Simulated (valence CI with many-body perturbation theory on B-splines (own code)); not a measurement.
**E1 line list for Cn8+**

Computed by configuration interaction combined with many-body perturbation theory (CI+MBPT): four valence electrons over a frozen Dirac-Fock core [Rn] 5f14, radial functions for each j: 7 s, 7 p, 8 d, 6 f, 4 g, 1 h, with the one-electron correlation potential Σ1 (screened to all orders), the two-electron term Σ2, the three-electron term Σ3, Breit, model QED; selected single and double excitations, second order for the rest, scaled by the run's own slope (own B-spline code, finite nucleus).

No measured levels were compared; by estimate terms of the open shell hold to 2 to 4 % of their energy, and close levels can change places; different configurations can be misplaced against each other by 1,000 to 8,000 cm⁻¹. The list stops below the first excitations out of the core. The start configuration was taken from a lighter ion of the sequence.

Lines 101 to 150 of 503 in falling wavelength, among levels below 37.873 eV, chosen from the strongest by gf and those to the six lowest levels. Wavelengths and rates use the calculated energies, so an error of 2000 cm⁻¹ moves a line at 135.4 nm by 2.7 % and its rate by three times that or more. Electric multipoles are in the length gauge, E1 and E2 with the static RPA response of the core. Weak lines are less certain than strong ones. Lines between different terms over intervals too small for the method are left out, as are lines whose strength nearly cancels. The highest levels of a list are the least certain.

Levels are named by their leading jj configuration (3d3/2^4 stands for four electrons in 3d with j = 3/2), which in mixed levels can hold well under half, so a name can repeat and another be missing. Letters in brackets count levels of one name in rising energy.

```
λ vac (nm)                          Upper                       Lower   A (s⁻¹)  S (a.u.)
     135.4      (6d3/2^2 6d5/2 7p1/2) J=5  (6d3/2 6d5/2^2 7s) J=5 [a]  5.06e+06  6.82e-02
     135.3            (6d3/2^3 7p1/2) J=2  (6d3/2^2 6d5/2 7s) J=3 [a]  1.40e+05  8.56e-04
     135.0  (6d3/2^2 6d5/2 7p1/2) J=1 [b]  (6d3/2 6d5/2^2 7s) J=2 [a]  1.18e+06  4.31e-03
     134.1  (6d3/2^2 6d5/2 7p1/2) J=1 [b]  (6d3/2 6d5/2^2 7s) J=1 [a]  4.34e+06  1.55e-02
     132.8      (6d3/2^2 6d5/2 7p1/2) J=5  (6d3/2 6d5/2^2 7s) J=4 [a]  9.80e+05  1.25e-02
     132.5  (6d3/2^2 6d5/2 7p1/2) J=3 [c]  (6d3/2 6d5/2^2 7s) J=2 [b]  6.36e+06  5.11e-02
     131.6  (6d3/2^2 6d5/2 7p1/2) J=2 [c]  (6d3/2 6d5/2^2 7s) J=3 [c]  1.79e+06  1.01e-02
     131.2      (6d3/2 6d5/2^2 7p1/2) J=4  (6d3/2 6d5/2^2 7s) J=3 [d]  6.26e+05  6.27e-03
     130.9  (6d3/2^2 6d5/2 7p1/2) J=2 [b]  (6d3/2^2 6d5/2 7s) J=2 [c]  1.48e+06  8.20e-03
     130.7      (6d3/2 6d5/2^2 7p1/2) J=3  (6d3/2 6d5/2^2 7s) J=3 [d]  3.33e+06  2.56e-02
     129.6  (6d3/2^2 6d5/2 7p1/2) J=4 [b]  (6d3/2 6d5/2^2 7s) J=3 [a]  1.24e+06  1.20e-02
     128.3  (6d3/2^2 6d5/2 7p1/2) J=3 [c]  (6d3/2 6d5/2^2 7s) J=3 [c]  1.01e+05  7.39e-04
     128.1  (6d3/2^2 6d5/2 7p1/2) J=2 [a]  (6d3/2^2 6d5/2 7s) J=3 [c]  1.22e+06  6.33e-03
     127.9  (6d3/2^2 6d5/2 7p1/2) J=3 [a]  (6d3/2^2 6d5/2 7s) J=3 [c]  4.29e+05  3.10e-03
     125.6            (6d3/2^3 7p1/2) J=1  (6d3/2^2 6d5/2 7s) J=2 [a]  1.32e+07  3.87e-02
     125.3      (6d3/2 6d5/2^2 7p1/2) J=3  (6d3/2 6d5/2^2 7s) J=2 [c]  1.00e+06  6.84e-03
     123.8  (6d3/2^2 6d5/2 7p1/2) J=3 [b]  (6d3/2 6d5/2^2 7s) J=4 [a]  1.09e+07  7.12e-02
     123.7  (6d3/2^2 6d5/2 7p1/2) J=3 [b]  (6d3/2^2 6d5/2 7s) J=2 [c]  3.32e+06  2.17e-02
     122.1  (6d3/2^2 6d5/2 7p1/2) J=2 [c]  (6d3/2 6d5/2^2 7s) J=3 [b]  2.20e+06  9.88e-03
     120.9  (6d3/2^2 6d5/2 7p1/2) J=4 [b]  (6d3/2 6d5/2^2 7s) J=5 [a]  3.70e+06  2.90e-02
     119.2  (6d3/2^2 6d5/2 7p1/2) J=3 [c]  (6d3/2 6d5/2^2 7s) J=3 [b]  1.50e+07  8.81e-02
     118.8  (6d3/2^2 6d5/2 7p1/2) J=4 [b]  (6d3/2 6d5/2^2 7s) J=4 [a]  5.67e+06  4.22e-02
     118.1      (6d3/2 6d5/2^2 7p1/2) J=4  (6d3/2 6d5/2^2 7s) J=4 [c]  3.36e+06  2.46e-02
     117.7      (6d3/2 6d5/2^2 7p1/2) J=3  (6d3/2 6d5/2^2 7s) J=2 [b]  1.94e+07  1.09e-01
     117.7      (6d3/2 6d5/2^2 7p1/2) J=3  (6d3/2 6d5/2^2 7s) J=4 [c]  1.92e+06  1.08e-02
     117.5  (6d3/2^2 6d5/2 7p1/2) J=3 [c]  (6d3/2 6d5/2^2 7s) J=4 [b]  1.21e+06  6.81e-03
     116.4  (6d3/2^2 6d5/2 7p1/2) J=2 [a]  (6d3/2^2 6d5/2 7s) J=1 [b]  8.34e+07  3.25e-01
     115.8  (6d3/2^2 6d5/2 7p1/2) J=4 [a]  (6d3/2^2 6d5/2 7s) J=3 [c]  6.29e+06  4.34e-02
     115.4      (6d3/2 6d5/2^2 7p1/2) J=4  (6d3/2 6d5/2^2 7s) J=5 [b]  4.62e+06  3.15e-02
     115.2  (6d3/2^2 6d5/2 7p1/2) J=1 [b]               (6d5/2^4) J=0  2.05e+06  4.63e-03
     115.1  (6d3/2^2 6d5/2 7p1/2) J=3 [a]  (6d3/2^2 6d5/2 7s) J=4 [b]  1.09e+07  5.72e-02
     114.7      (6d3/2 6d5/2^2 7p1/2) J=4  (6d3/2 6d5/2^2 7s) J=3 [c]  5.88e+06  3.94e-02
     114.7  (6d3/2^2 6d5/2 7p1/2) J=2 [c]  (6d3/2 6d5/2^2 7s) J=2 [a]  4.91e+06  1.83e-02
     114.3      (6d3/2 6d5/2^2 7p1/2) J=3  (6d3/2 6d5/2^2 7s) J=3 [c]  7.71e+05  3.98e-03
     114.0  (6d3/2^2 6d5/2 7p1/2) J=2 [c]  (6d3/2 6d5/2^2 7s) J=1 [a]  2.62e+05  9.58e-04
     114.0  (6d3/2^2 6d5/2 7p1/2) J=1 [a]      (6d3/2^2 6d5/2 7s) J=0  8.23e+07  1.80e-01
     113.8  (6d3/2^2 6d5/2 7p1/2) J=2 [a]  (6d3/2^2 6d5/2 7s) J=3 [b]  5.58e+07  2.03e-01
     113.6  (6d3/2^2 6d5/2 7p1/2) J=3 [a]  (6d3/2^2 6d5/2 7s) J=3 [b]  9.50e+05  4.82e-03
     112.3            (6d3/2^3 7p1/2) J=2     (6d3/2 6d5/2^3) J=1 [b]  2.07e+06  7.24e-03
     112.3  (6d3/2^2 6d5/2 7p1/2) J=2 [b]  (6d3/2^2 6d5/2 7s) J=3 [c]  3.45e+06  1.21e-02
     112.1  (6d3/2^2 6d5/2 7p1/2) J=3 [c]  (6d3/2 6d5/2^2 7s) J=2 [a]  1.67e+07  8.12e-02
     111.7  (6d3/2^2 6d5/2 7p1/2) J=2 [c]  (6d3/2 6d5/2^2 7s) J=3 [a]  3.01e+06  1.03e-02
     111.5      (6d3/2 6d5/2^2 7p1/2) J=5  (6d3/2 6d5/2^2 7s) J=4 [c]  2.32e+07  1.75e-01
     110.2  (6d3/2^2 6d5/2 7p1/2) J=2 [a]  (6d3/2^2 6d5/2 7s) J=2 [b]  2.88e+06  9.52e-03
     110.1  (6d3/2^2 6d5/2 7p1/2) J=3 [a]  (6d3/2^2 6d5/2 7s) J=2 [b]  1.47e+08  6.78e-01
     109.2  (6d3/2^2 6d5/2 7p1/2) J=3 [c]  (6d3/2 6d5/2^2 7s) J=3 [a]  1.46e+06  6.56e-03
     109.1      (6d3/2 6d5/2^2 7p1/2) J=5  (6d3/2 6d5/2^2 7s) J=5 [b]  1.41e+06  9.94e-03
     108.2      (6d3/2^2 6d5/2 7p1/2) J=0  (6d3/2^2 6d5/2 7s) J=1 [b]  3.90e+08  2.44e-01
     107.5      (6d3/2 6d5/2^2 7p1/2) J=4  (6d3/2 6d5/2^2 7s) J=3 [b]  5.22e+07  2.88e-01
     107.1      (6d3/2 6d5/2^2 7p1/2) J=3  (6d3/2 6d5/2^2 7s) J=3 [b]  2.69e+06  1.14e-02
```

Cost: the calculation behind this took 3.5 min on one thread of Intel Xeon at 2.3 GHz. The host was shared with other jobs, which can slow a run.
